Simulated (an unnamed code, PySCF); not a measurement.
B(Me)(vinyl)(NH2) (C3H8BN), SMILES C=CB(C)N. Atoms are numbered in the order given.

```xyz
13

B      0.2188     0.2266     0.3656
C      1.3638    -0.0883     1.4134
H      1.3614    -1.1584     1.6859
H      1.3040     0.5010     2.3431
H      2.3520     0.1025     0.9567
C      0.1525    -0.5672    -0.9936
C     -0.9759    -0.8578    -1.6591
H      1.0897    -0.9651    -1.4085
H     -0.9858    -1.4461    -2.5836
H     -1.9583    -0.5323    -1.2946
N     -0.7443     1.2090     0.6328
H     -0.7801     1.7283     1.5018
H     -1.4613     1.4761    -0.0318
```

The structure is a stationary point at B3LYP-D3(BJ)/def2-SVP. This is a generated structure with no PubChem entry under its InChIKey; it may be hypothetical. One conformer was computed; it need not be the lowest.

Two levels are set side by side: PBE-D3(BJ)/def2-SVP (unnamed code) and B3LYP-D3(BJ)/def2-SVP (unnamed code). Each level has its own optimised geometry; the coordinates shown are those of the second. Frequencies come from the Hessian of PySCF at each geometry. Differences are taken from unrounded values.

| quantity | B3LYP-D3(BJ) | PBE-D3(BJ) | PBE-D3(BJ) minus B3LYP-D3(BJ) |
|---|---|---|---|
| mean bond length (Å) | 1.211 | 1.218 | 0.007 |
| bond B1–C2 (Å) | 1.584 | 1.586 | 0.003 |
| bond B1–C6 (Å) | 1.575 | 1.578 | 0.002 |
| bond B1–N11 (Å) | 1.401 | 1.408 | 0.006 |
| bond C6–C7 (Å) | 1.342 | 1.351 | 0.009 |
| bond C2–H3 (Å) | 1.104 | 1.111 | 0.007 |
| bond C2–H4 (Å) | 1.102 | 1.109 | 0.007 |
| bond C2–H5 (Å) | 1.105 | 1.112 | 0.007 |
| bond C6–H8 (Å) | 1.099 | 1.108 | 0.008 |
| bond C7–H9 (Å) | 1.096 | 1.104 | 0.008 |
| bond C7–H10 (Å) | 1.097 | 1.106 | 0.008 |
| bond N11–H12 (Å) | 1.013 | 1.020 | 0.007 |
| bond N11–H13 (Å) | 1.013 | 1.021 | 0.007 |
| highest harmonic wavenumber (cm⁻¹) | 3683 | 3607 | -76 |
| mean harmonic wavenumber (cm⁻¹) | 1466 | 1429 | -37 |
| zero-point energy (kcal/mol) | 69.17 | 67.42 | -1.75 |

Exact exchange shortens and stiffens bonds; PBE has none. Differences between two approximate levels are no errors against the true value.
